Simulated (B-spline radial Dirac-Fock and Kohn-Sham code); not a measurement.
Level of theory: ΔSCF Dirac-Fock with Breit, self-energy and vacuum polarisation, finite nucleus, configuration average; a radial atomic solver. Correlation and solid-state effects are left out.

**Question.** Identify the element and charge state from the binding energies below (tabulated ground configuration; the least bound level is included).

| level | binding energy (eV) |
| --- | --- |
| 1s | 56992.1 |
| 2s | 12153.1 |
| 2p1/2 | 11710.3 |
| 2p3/2 | 10903.8 |
| 3s | 4685.5 |
| 3p1/2 | 4504.8 |
| 3p3/2 | 4302.7 |

**Answer.** Dy⁴⁸⁺: Z = 66 with 18 electrons, [Ne] 3s2 3p6. The hydrogen-like estimate √(E/Ry) = 64.7 for the K level lies 1.3 below Z (screening lowers it, relativity raises it); the outermost level, at 4302.7 eV, fixes the charge.

**Question.** An atom or ion in its tabulated ground configuration has these computed binding energies (the last is its least bound level). Which is it?

| level | binding energy (eV) |
| --- | --- |
| 1s | 173431.2 |
| 2s | 41242.6 |
| 2p1/2 | 40292.4 |
| 2p3/2 | 32300.1 |
| 3s | 16150.4 |
| 3p1/2 | 15763.4 |
| 3p3/2 | 13605.8 |

**Answer.** Sg⁸⁸⁺: Z = 106 with 18 electrons, [Ne] 3s2 3p6. The hydrogen-like estimate √(E/Ry) = 112.9 for the K level lies 6.9 above Z (screening lowers it, relativity raises it); the outermost level, at 13605.8 eV, fixes the charge.

**Question.** Identify the element and charge state from the binding energies below (tabulated ground configuration; the least bound level is included).

| level | binding energy (eV) |
| --- | --- |
| 1s | 42328.9 |
| 2s | 9425.3 |
| 2p1/2 | 9095.5 |
| 2p3/2 | 8669.3 |

**Answer.** La⁴⁷⁺: Z = 57 with 10 electrons, [He] 2s2 2p6. The hydrogen-like estimate √(E/Ry) = 55.8 for the K level lies 1.2 below Z (screening lowers it, relativity raises it); the outermost level, at 8669.3 eV, fixes the charge.
